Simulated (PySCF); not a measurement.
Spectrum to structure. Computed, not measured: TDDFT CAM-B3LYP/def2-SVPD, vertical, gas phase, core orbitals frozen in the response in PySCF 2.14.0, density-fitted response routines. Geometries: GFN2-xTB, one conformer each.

```csv
state,E (eV),λ (nm),f
S1,7.54,164.5,0.0023
S2,7.89,157.2,0.0032
S3,8.28,149.7,0.0030
S4,8.58,144.5,0.012
S5,8.66,143.2,0.010
S6,8.89,139.5,0.014
S7,8.90,139.3,0.0019
S8,9.19,134.9,0.010
```

Triplets computed (Tamm–Dancoff): 7.16, 7.60, 8.20 eV.

Problem. Which candidate is it?
A. `C1=COCCC1`
B. `O=C1C=CC[C@@H]1F`
C. `CCC1[C@@H](F)[C@@H]1F`
D. `C#C[C@@H]1CC[SiH2][Si@H]1F`
E. `C/C(=C/F)[C@H](C)F`

Solution. C. Its S1, at 7.54 eV, is the highest among the candidates; the nearest of the others has S1 at 6.95 eV. S1 is HOMO→LUMO (58%), HOMO→LUMO+1 (18%), HOMO→LUMO+4 (8%). Löwdin shares by element: HOMO carbon 45% or more, fluorine 30% (atoms not listed hold the other 25%); LUMO carbon 30% or more, hydrogen 8% or more, fluorine 8% or more (atoms not listed hold the other 54%). At the same level the other candidates give, for their lowest levels:
- `C1=COCCC1`: 6.08 eV (f 0.023); 6.62 eV (f 0.125); 7.16 eV (f 0.005); 7.19 eV (f 0.042); 7.33 eV (f 0.012); T1 4.31 eV; HOMO -7.69, LUMO 1.30 eV
- `C/C(=C/F)[C@H](C)F`: 6.95 eV (f 0.012); 7.20 eV (f 0.302); 7.56 eV (f 0.041); 7.85 eV (f 0.004); 8.26 eV (f 0.005); T1 4.36 eV; HOMO -8.67, LUMO 1.26 eV
- `O=C1C=CC[C@@H]1F`: 3.76 eV (f 0.000); 6.04 eV (f 0.277); 6.87 eV (f 0.005); 7.08 eV (f 0.003); 7.54 eV (f 0.015); T1 3.28 eV; HOMO -8.97, LUMO -0.82 eV
- `C#C[C@@H]1CC[SiH2][Si@H]1F`: 5.68 eV (f 0.001); 6.42 eV (f 0.001); 6.52 eV (f 0.016); 6.61 eV (f 0.065); 6.76 eV (f 0.005); T1 5.10 eV; HOMO -8.63, LUMO 0.29 eV

Shape of the structure used: `[CH3:1][CH2:2][CH:3]1[C@@H:4]([F:5])[C@@H:6]1[F:7]`: C1–C2–C3–C4 84°.

Run times: 5 timed runs behind this (TDDFT CAM-B3LYP/def2-SVPD; inputs of 12 to 17 atoms) took 24 s to 1.9 min of wall time each (median 70 s), on one thread of various AMD EPYC, Arm Neoverse and Intel Xeon processors (where recorded). Some hosts were shared with other jobs.
